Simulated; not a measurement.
Q: These are the eigenvalues of the occupied orbitals of an atom or ion with whole-number occupations (hartree). Method: Dirac Kohn-Sham, PBEsol, spin-unpolarised, spherical densities, finite nucleus; Fermi nuclear charge, rms radius of each element as measured or else 0.836 A^(1/3) + 0.57 fm; computed with a radial shooting solver on a logarithmic mesh with Libxc functionals.

1s1/2: -3817.466
2s1/2: -701.2940
2p1/2: -675.8311
2p3/2: -562.8878
3s1/2: -174.2626
3p1/2: -162.5787
3p3/2: -136.8729
3d3/2: -117.8518
3d5/2: -112.5185
4s1/2: -43.06803
4p1/2: -37.85784
4p3/2: -31.31024
4d3/2: -22.86683
4d5/2: -21.65019
4f5/2: -10.59426
4f7/2: -10.29175
5s1/2: -9.31300
5p1/2: -7.37047
5p3/2: -5.93043
5d3/2: -3.10414
5d5/2: -2.89973
6s1/2: -1.72783
6p1/2: -1.21037
6p3/2: -0.99698

Which element is it, and in what charge state? The configuration may be excited. Open shells, if any, fill j = l - 1/2 first.

A: Z = 88, radium, charge +2: Ra2+ in [Rn]. The list shows which subshells hold electrons but not how many an open one holds; the 1s level, -3817.5 hartree, gives Z - s = 87.4 by -(Z - s)^2/2, which with screening and relativity narrows Z to a few neighbours, and the depths of the outer levels then fix element, charge and occupations together.

The calculation behind this took 0.19 s of wall time on one thread (processor not recorded).
